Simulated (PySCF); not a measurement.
These are B3LYP-D3(BJ)/def2-TZVP run with PySCF values and carry that method's errors. All species are isolated molecules in the gas phase. One relaxed conformer stands for a flexible species; it need not be the lowest. B3LYP has the VWN-RPA correlation part, as in Gaussian. Delta-SCF ions had no search for a lower state. 

Reference species (SMILES): `C=BCN` (neutral, multiplicity 1).

```
Item                                       Value
--------------------------------------  --------
HOMO–LUMO gap                            5.23 eV
HOMO                                    -6.16 eV
vertical ionisation energy (Delta-SCF)   8.63 eV
```

Changed species: `N(=C)CB`.

Give the shifts of the HOMO–LUMO gap, HOMO and vertical ionisation energy (Delta-SCF).

the HOMO–LUMO gap rises by 0.22 eV, to 5.45 eV; the HOMO drops by 0.98 eV, to -7.14 eV; the vertical ionisation energy (Delta-SCF) rises by 1.05 eV, to 9.68 eV.
